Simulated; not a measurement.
Two isomers of C2H9NSSi: A = `NCC([SiH3])S`, B = `CN(C)[SiH2]S`.

Program: an electronic-structure code. Geometries: PBE0-D4/def2-TZVP. ΔE: electronic, gas phase. CBS: MP2 limit from def2 TZ/QZ plus the TZ coupled-cluster correction, frozen cores. DFT in def2-TZVPP. B3LYP here is the variant with VWN-RPA as its local correlation; programs differ in this. Each species was taken in one conformer, which may not be the lowest.

(1) Which isomer does CCSD(T)/CBS put lower? Give the gap. (Estimate.)

(2) Give E(B) − E(A) in kJ/mol with B3LYP-D4, r2SCAN-D4, CCSD(T)/def2-TZVPP, PBE0-D4, B2PLYP, CCSD/def2-TZVPP, MP2/def2-TZVPP. (Estimate.)

Largest T1 diagnostic: 0.011.

Answers

(1) The calculation gave: B, by 131.0 kJ/mol.

(2) The program gave: B3LYP-D4 -137.0, r2SCAN-D4 -136.3, CCSD(T)/def2-TZVPP -130.3, PBE0-D4 -131.3, B2PLYP -138.7, CCSD/def2-TZVPP -132.9, MP2/def2-TZVPP -133.0. None reverses the order clearly.

In def2-TZVPP, CCSD(T) changes the Hartree–Fock value by +18.0 kJ/mol (the triples alone add +2.6 kJ/mol) and MP2 changes it by +15.3 kJ/mol. The D4 term adds +4.2 kJ/mol with B3LYP and +1.9 kJ/mol with PBE0; it sums over pairs of atoms, weighted by their polarisabilities, and B3LYP, whose exchange is more repulsive, gets the larger term.

Wall-clock times of runs on species here (14 atoms): PBE0-D4/def2-TZVPP single point (2 runs), 4 to 4.5 s each; CCSD(T)/def2-TZVPP single point (2 runs), 7.1 to 14 min each. They ran on 4 threads of Arm Neoverse V2 or Intel Xeon Platinum 8488C. The hosts were shared, and the program was a development build.
